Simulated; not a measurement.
Reactions of C$_{2}$H$_{5}$GaO, SMILES `[CH3][GaH][CH]=O`.

Gas-phase electronic energies from the program, PBE0-D4/def2-TZVP geometries. CCSD(T)/CBS is the MP2 limit (def2-TZVPP, def2-QZVPP) plus CCSD(T) − MP2 in def2-TZVPP, frozen cores. This one scheme is used for every species. For Ga outer-core shells are correlated without core-valence functions, which leaves a few kJ/mol of doubt a bond. Scalar relativity is left out up to krypton. Each species was taken in one conformer, which may not be the lowest. Close contacts that the SMILES don't draw, and that count in the energies: O···Ga 2.20 Å in `[CH3][GaH][O]CO`.

**Question.** Order these by ΔE at CCSD(T)/CBS, lowest first. (Estimate.)
A. `[CH3][GaH][CH]=O` + `SSS` → `CSSS` + `O=[CH][GaH2]`
B. `[CH3][GaH][CH]=O` + `SBCl` → `O=CB(S)Cl` + `[CH3][GaH2]`
C. `[CH3][GaH][CH]=O` + `OCO` → `[CH3][GaH][O]CO` + `C=O`
D. `[CH3][GaH][CH]=O` + `C[NH][AlH2]` → `C[N](C)[AlH2]` + `O=[CH][GaH2]`
E. `[CH3][GaH][CH]=O` + H₂ → `[CH3][GaH2]` + `C=O`
F. `[CH3][GaH][CH]=O` + HCl → `[CH3][GaH][Cl]` + `C=O`

**Answer.** F (-158.4 kJ/mol), C (-102.6 kJ/mol), E (-36.8 kJ/mol), B (-7.8 kJ/mol), A (+32.8 kJ/mol), D (+68.1 kJ/mol).

Largest T1 diagnostic: 0.017, for `O=[CH][GaH2]`.

Wall times of runs on species here (2 to 12 atoms): PBE0-D4/def2-TZVPP single point (15 runs), 0.05 to 6 s each; PBE0-D4/def2-TZVP vibrational analysis (14 runs), 0.15 s to 5.2 min each. They ran on 2 to 4 threads of various AMD EPYC, Arm Neoverse and Intel Xeon processors (where recorded). Some hosts were shared, and the program was a development build.
